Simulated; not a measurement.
Species: Po16+. Configuration: [Xe] 4f13.5 6p0.5 (fractional occupations, a model configuration).

Calculated with a radial shooting solver on a logarithmic mesh with Libxc functionals: Dirac Kohn-Sham, PBE, spin-unpolarised, spherical densities, point nucleus; open shells are shared between the two j in proportion to 2j + 1.

Energy parts (hartree):
| part | energy |
|---|---|
| total | -22160.0549 |
| kinetic | 26065.5182 |
| electron-nucleus | -55449.8572 |
| Hartree | 7618.2907 |
| exchange-correlation | -394.0067 |

Orbitals (lengths in bohr, moments of r in powers of bohr; <r^-3> diverges for s and p1/2):
orbital      occ.  eigenvalue (hartree)  <r^-3>      <r>
1s1/2           2             -3434.648       -  0.01553
2s1/2           2             -629.7877       -  0.06464
2p1/2           2             -605.7617       -  0.05291
2p3/2           4             -515.4630   25480  0.06208
3s1/2           2             -162.3300       -   0.1680
3p1/2           2             -151.4962       -   0.1586
3p3/2           4             -131.1849    6084   0.1753
3d3/2           4             -113.5630    1072   0.1520
3d5/2           6             -109.2721   865.1   0.1570
4s1/2           2             -47.13648       -   0.3685
4p1/2           2             -42.40058       -   0.3688
4p3/2           4             -37.31128    1536   0.4029
4d3/2           4             -29.63458   248.5   0.4042
4d5/2           6             -28.67711   196.1   0.4148
4f5/2     5.78571             -18.67954   45.32   0.4149
4f7/2     7.71429             -18.44953   42.91   0.4202
5s1/2           2             -17.64633       -   0.7653
5p1/2           2             -15.85085       -   0.7958
5p3/2           4             -14.60719   382.4   0.8563
6p1/2    0.166667              -8.38960       -    1.450
6p3/2    0.333333              -7.93164   143.7    1.533

The highest occupied level is 6p3/2 at -215.83 eV. Summed over all electrons, <r^2> = 13.91 bohr^2, which gives a Langevin (diamagnetic) susceptibility term of -11 x 10^-6 cm^3/mol.

Time and hardware: the calculation behind this took 0.15 s on one thread (processor not recorded).
